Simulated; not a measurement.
Ideal-gas functions of H₄SSiTe, SMILES `S[SiH2][TeH]` at 600 K and 1 bar, from a frequency run at PBE0-D4/def2-TZVP.

Molar mass 191.79 g/mol, point group C1 (symmetry number 1), electronic degeneracy 1, moments of inertia 51.32, 432.694, 474.3 u Å². Harmonic wavenumbers (cm⁻¹, unscaled): 77, 129, 240, 339, 466, 517, 566, 625, 759, 842, 935, 2150, 2225, 2242, 2707.

Use S(trans) = R[1.5 ln M + 2.5 ln T − 1.1517]; rotational temperatures θ = 24.2544 K / I; S(rot) = R[ln(√π/σ · √(T³/θAθBθC)) + 1.5]; for each mode x = 1.438777 ν̃/T, S = R[x/(eˣ − 1) − ln(1 − e⁻ˣ)] and H = RT x/(eˣ − 1); 1 cm⁻¹ = 0.0119627 kJ/mol; R = 8.31446 J/(mol·K).

Problem. By hand: the entropy, in J/(mol·K).

Solution. Translation 188.9. Rotation: θ = 0.4726, 0.0561, 0.0511 K, giving 124.5. Vibration, mode by mode: 22.37, 18.10, 13.02, 10.26, 7.81, 7.04, 6.38, 5.69, 4.40, 3.75, 3.15, 0.30, 0.25, 0.25, 0.09, in all 102.9. Electronic 0.0. Sum 416.3 J/(mol·K).

Problem. By hand: H − E and G − E in kJ/mol, counted from the electronic energy.

Solution. Zero-point energy ½ × 14819 × 0.0119627 = 88.6; thermal vibration 30.5; translation, rotation and pV give 4 RT = 20.0. H − E = 139.1 kJ/mol, and G − E = 139.1 − 600 × 416.3/1000 = -110.7 kJ/mol.

Vibration gives 25 % of the entropy, 40.5 J/(mol·K) of it from the modes under 150 cm⁻¹: soft modes count most, and the harmonic formula is weakest for them. The sum counts one conformer and one mirror image; others add a mixing term.

Wall-clock times of runs on this molecule (7 atoms): PBE0-D4/def2-TZVP relaxation, 40 s; PBE0-D4/def2-TZVP vibrational analysis, 1.9 min. They ran on 2 threads of Arm Neoverse V1. The hosts were shared, and the program was a development build.
